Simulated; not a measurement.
Ionisation ladder of uranium, from U I to U XI. Each ion is in the ground configuration listed by NIST, and IE = E(next ion) - E(this ion). Calculated with a radial shooting solver on a logarithmic mesh with Libxc functionals: Dirac Kohn-Sham, PBE, spin-unpolarised, spherical densities, finite nucleus; open shells are shared between the two j in proportion to 2j + 1; Fermi nuclear charge, rms radius 5.8571 fm.

| species | configuration | E (hartree) | IE, Delta-SCF (eV) | IE, NIST (eV) | kind | error (eV) |
|---|---|---|---|---|---|---|
| U I | [Rn] 5f3 6d1 7s2 | -28064.8566 | 5.410 | 6.194 | exp. | -0.784 |
| U II | [Rn] 5f3 7s2 | -28064.6578 | 12.228 | 11.6 | exp. | +0.628 |
| U III | [Rn] 5f4 | -28064.2084 | 19.217 | 19.8 | exp. | -0.583 |
| U IV | [Rn] 5f3 | -28063.5022 | 32.401 | 37 | exp. | -4.299 |
| U V | [Rn] 5f2 | -28062.3115 | 47.102 | 46 | theory | +1.102 |
| U VI | [Rn] 5f1 | -28060.5805 | 63.036 | 62 | semi-emp. | +1.036 |
| U VII | [Rn] | -28058.2640 | 93.533 | 89 | theory | +4.533 |
| U VIII | [Hg] 6p5 | -28054.8267 | 107.29 | 101 | theory | +6.3 |
| U IX | [Hg] 6p4 | -28050.8838 | 121.38 | 116 | theory | +5.4 |
| U X | [Hg] 6p3 | -28046.4232 | 135.77 | 129 | theory | +6.9 |
| U XI | [Hg] 6p2 | -28041.4338 | 150.43 | 158 | theory | -7.6 |

Reference values: NIST Atomic Spectra Database (exp. = measured, semi-emp. = semi-empirical, theory = theoretical value adopted there). Errors are taken from the NIST values before rounding. The ionisation energy per charge of the ion left behind rises most, in proportion, at U VII ([Rn]), from 10.506 to 13.362 eV. Against the entries that are not theoretical the mean signed error is -4.0 % and the largest -12.7 %. Spin polarisation and multiplet splitting are left out, so open shells lie too high by an amount that depends on their filling. Sharing an open shell by 2j + 1 raises it above the true ground level by a part of the spin-orbit splitting, which enters the differences from NIST.

Beside tabulated values, note that spin-unpolarised runs miss the spin-polarisation part of the exchange energy of open shells.

Time and hardware: 12 timed runs behind this needed 0.15 to 2.9 s of wall time each (median 0.17 s), on one thread (processor not recorded).
